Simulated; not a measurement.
Consider the ligand exchange at the Si–Cl bond: `BC[SiH2]Cl` + `C=C=N` → `BC[SiH2]N=C=C` + HCl.

Program: an electronic-structure code. Geometries: PBE0-D4/def2-TZVP. ΔE: electronic, gas phase. CCSD(T)/CBS is the MP2 limit (def2-TZVPP, def2-QZVPP) plus CCSD(T) − MP2 in def2-TZVPP, frozen cores. This one scheme is used for every species. DFT in def2-TZVPP. B3LYP here is the variant with VWN-RPA as its local correlation; programs differ in this. Each species was taken in one conformer, which may not be the lowest.

```csv
level,ΔE (kJ/mol),difference from CCSD(T)/CBS
PBE-D4,34.1,2.9
r2SCAN-D4,33.1,1.9
PBE0-D4,33.5,2.3
B3LYP-D4,28.3,-2.9
ωB97X-V,33.5,2.3
ωB97M-V,33.6,2.4
B2PLYP,30.3,-0.9
PBE,37.4,6.2
r2SCAN,34.4,3.2
PBE0,36.6,5.4
B3LYP,33.1,1.9
HF/def2-TZVPP,32.0,0.8
MP2/def2-TZVPP,25.6,-5.6
SCS-MP2/def2-TZVPP,26.7,-4.5
CCSD/def2-TZVPP,29.5,-1.7
CCSD(T)/def2-TZVPP,28.7,-2.5
HF/def2-QZVPP,31.3,0.1
MP2/def2-QZVPP,26.8,-4.4
SCS-MP2/def2-QZVPP,28.0,-3.2
HF/CBS(def2),31.2,0.0
MP2/CBS(def2),28.1,-3.1
CCSD/CBS(def2),32.0,0.8
CCSD(T)/CBS,31.2,0
```

Largest T1 diagnostic among the species: 0.015.

The D4 term adds −4.8 kJ/mol with B3LYP and −3.1 kJ/mol with PBE0; it sums over pairs of atoms, weighted by their polarisabilities, and B3LYP, whose exchange is more repulsive, gets the larger term. In def2-TZVPP, CCSD(T) changes the Hartree–Fock value by −3.2 kJ/mol (the triples alone add −0.7 kJ/mol) and MP2 changes it by −6.4 kJ/mol.

CCSD(T)/CBS has its own doubt, a few kJ/mol and more with outer-core shells, so smaller differences from it don't rank the levels.

Wall-clock times of runs on species here (2 to 14 atoms): B97M-V/def2-TZVPP single point (3 runs), 0.7 to 16 s each; B3LYP-D4/def2-TZVPP single point (4 runs), 0.25 to 7.5 s each; PBE0-D4/def2-TZVP vibrational analysis (3 runs), 1.5 s to 2.9 min each; CCSD(T)/def2-TZVPP single point (4 runs), 0.25 s to 19 min each. They ran on 2 to 4 threads of Arm Neoverse V1 or Arm Neoverse V2 (where recorded). Some hosts were shared, so the times are rough. The program was a development build.
